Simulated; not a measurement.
Reactions of CH6BFSi, SMILES `BC[SiH2]F`.

Gas-phase electronic energies from the program, PBE0-D4/def2-TZVP geometries. CCSD(T)/CBS adds triple-zeta CCSD(T) − MP2 to the extrapolated MP2 energy (def2 sets, frozen cores). This one scheme is used for every species. Functionals use def2-TZVPP. For Se outer-core shells are correlated without core-valence functions, which leaves a few kJ/mol of doubt a bond. Scalar relativity is left out up to krypton. One conformer a species, not always the lowest.

```json
{"reaction": "`BC[SiH2]F` + `O[SiH](O)F` → `O[SiH](F)O[SiH2]F` + `BC`", "B2PLYP (kJ/mol)": "-113"}
{"reaction": "`BC[SiH2]F` + `O[SiH](S)[SiH2][SiH3]` → `BC[SiH2]S` + `O[SiH](F)[SiH2][SiH3]`", "B2PLYP (kJ/mol)": "-6"}
{"reaction": "`BC[SiH2]F` + `CC[SeH]` → `B[Se]CC` + `C[SiH2]F`", "B2PLYP (kJ/mol)": "-85"}
{"reaction": "`BC[SiH2]F` + `BNCC` → `BN(B)CC` + `C[SiH2]F`", "B2PLYP (kJ/mol)": "-84"}
{"reaction": "`BC[SiH2]F` + H₂ → `BC[SiH3]` + H–F", "B2PLYP (kJ/mol)": "117"}
{"reaction": "`BC[SiH2]F` + `C=C=N` → `BC[SiH2]N=C=C` + H–F", "B2PLYP (kJ/mol)": "72"}
{"reaction": "`BC[SiH2]F` + HCl → `BC[SiH2]Cl` + H–F", "B2PLYP (kJ/mol)": "42"}
{"reaction": "`BC[SiH2]F` + H₂S → `BC[SiH2]S` + H–F", "B2PLYP (kJ/mol)": "84"}
{"reaction": "`BC[SiH2]F` + `CNBN` → `BNBNC` + `C[SiH2]F`", "B2PLYP (kJ/mol)": "-107"}
{"reaction": "`BC[SiH2]F` + `F[SiH2]N[SiH3]` → `BN([SiH3])[SiH2]F` + `C[SiH2]F`", "B2PLYP (kJ/mol)": "-103"}
```

(1) Give the CCSD(T)/CBS values in the same order. (Best estimate.)

Largest T1 diagnostic: 0.015, for `C=C=N`.

Results:

(1) The calculation gave: -109, -4, -87, -85, 113, 66, 34, 74, -106, -103 kJ/mol.

Wall-clock times of runs on species here (2 to 14 atoms): PBE0-D4/def2-TZVPP single point (24 runs), 0.05 to 6 s each on 2 to 4 threads; CCSD(T)/def2-TZVPP single point (24 runs), 0.1 s to 19 min each on 2 to 4 threads, plus one NVIDIA H100 GPU for 3 of the runs. They ran on various AMD EPYC, Arm Neoverse and Intel Xeon processors (where recorded). Some hosts and some GPUs were shared, so the times are rough. The program was a development build.
